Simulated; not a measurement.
Reactions of CH7FOSi2, SMILES `C[SiH](F)[SiH2]O`.

Gas-phase electronic energies from the program, PBE0-D4/def2-TZVP geometries. CBS: MP2 limit from def2 TZ/QZ plus the TZ coupled-cluster correction, frozen cores. This one scheme is used for every species. For Ge, Sc outer-core shells are correlated without core-valence functions, which leaves a few kJ/mol of doubt a bond. Scalar relativity is left out up to krypton. One conformer a species, not always the lowest.

Problem. Order these by ΔE at CCSD(T)/CBS, lowest first. (Estimate.)
A. `C[SiH](F)[SiH2]O` + `[OH][GeH3]` → `O[SiH2][O][GeH3]` + `C[SiH2]F`
B. `C[SiH](F)[SiH2]O` + `[OH][Sc]([F])[F]` → `C[O][Sc]([F])[F]` + `O[SiH2][SiH2]F`
C. `C[SiH](F)[SiH2]O` + H₂ → `C[SiH](F)[SiH3]` + H₂O
D. `C[SiH](F)[SiH2]O` + H₂O → `O[SiH2]O` + `C[SiH2]F`
E. `C[SiH](F)[SiH2]O` + `N[SiH2]F` → `C[SiH](F)N[SiH2]F` + `O[SiH3]`
F. `C[SiH](F)[SiH2]O` + `CCC(N)=O` → `CC(C)C(N)=O` + `O[SiH2][SiH2]F`

Solution. A (-35.7 kcal/mol), D (-30.8 kcal/mol), E (-23.1 kcal/mol), F (+10.5 kcal/mol), C (+12.8 kcal/mol), B (+23.7 kcal/mol).

Largest T1 diagnostic: 0.017, for `[OH][Sc]([F])[F]`.

Wall times of runs on species here: PBE0-D4/def2-TZVP vibrational analysis (15 runs), 0.15 s to 11 min each. They ran on 2 to 4 threads of various AMD EPYC, Arm Neoverse and Intel Xeon processors (where recorded), plus one NVIDIA H100 GPU for 2 of the runs. Some shared hosts and GPUs; development build.
